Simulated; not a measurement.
# Redistribution: C2H5I + C3H6Cl2 → CH2ClI + C4H9Cl

Species: C2H5I (iodoethane) `CCI`, singlet; C3H6Cl2 (1,3-dichloropropane) `ClCCCCl`, singlet; CH2ClI (chloroiodomethane) `ClCI`, singlet; C4H9Cl (1-chlorobutane) `CCCCCl`, singlet. The partners trade CH3 for Cl; both sit on C, so the bond types are kept.

Shapes, held fixed at every level: PBE0-D4/def2-TZVP. Flexible molecules stand in one conformer, not always the lowest. Programs: an electronic-structure code. The zero-point and thermal change to 298 K, harmonic and unscaled (PBE0-D4/def2-TZVP), is -0.9 kJ/mol.

```tsv
level	kind	ΔH(298 K) (kJ/mol)	less CCSD(T)/def2-TZVPP	core time (sum over the molecules)
HF/def2-SVP	Hartree–Fock	+31.2	+7.5	–
SPW92/def2-TZVPP	LDA	+19.4	-4.3	16 s
r2SCAN-D4/def2-TZVPP	meta-GGA	+22.0	-1.7	57 s
B3LYP-D4/def2-TZVPP	global hybrid	+21.3	-2.4	55 s
BHLYP-D4/def2-TZVPP	global hybrid	+24.1	+0.4	40 s
r2SCAN0-D4/def2-TZVPP	global hybrid	+23.6	-0.1	61 s
MP2/def2-SVP	perturbation theory	+25.1	+1.4	–
CCSD(T)/def2-TZVPP	coupled cluster or CI	+23.7	0.0	24 min
```

The highest level, CCSD(T)/def2-TZVPP, gives ΔH(298 K) = +23.7 kJ/mol; the levels span +19.4 to +31.2. The column of differences is taken from that level and isn't an error. No measured value is set beside it here. For atoms past krypton def2 sets carry core potentials with scalar relativity. Outer-core shells of I are correlated, in sets that cover them unevenly. Core time is wall time times threads, on shared x86 and Arm servers, and rough.

Timing: 32 timed runs behind this (inputs of 5 to 14 atoms) needed 0.55 s to 2.8 min of wall time each (median 2.7 s), on 4 threads of various Arm Neoverse and Intel Xeon processors. Among them: BHLYP-D4/def2-TZVPP single point (4 runs), 1.6 to 3.5 s each; CCSD(T)/def2-TZVPP single point (4 runs), 8 s to 2.8 min each. The times give a sense of scale, and aren't a controlled comparison. The hosts were shared, and the program was a development build.
